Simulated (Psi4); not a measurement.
sodium chloride (ClNa), singlet, geometry from GFN2-xTB (such geometries of metal compounds can be far from the true shape).

Psi4 was given this input:
```
memory 2 GB

molecule {
0 1
  Na   -0.00000000   -0.00000000   -1.36328114
  Cl    0.00000000    0.00000000    0.88212309
}

set basis sto-3g

energy('pbe')
print_variables()
```

Question: What does this run give for the nuclear repulsion energy, dipole moment, total energy?

Answer: 
The nuclear repulsion energy comes out as 44.0705 Eh and the dipole moment comes out as 8.54 D. The total energy is -615.1967 Eh.
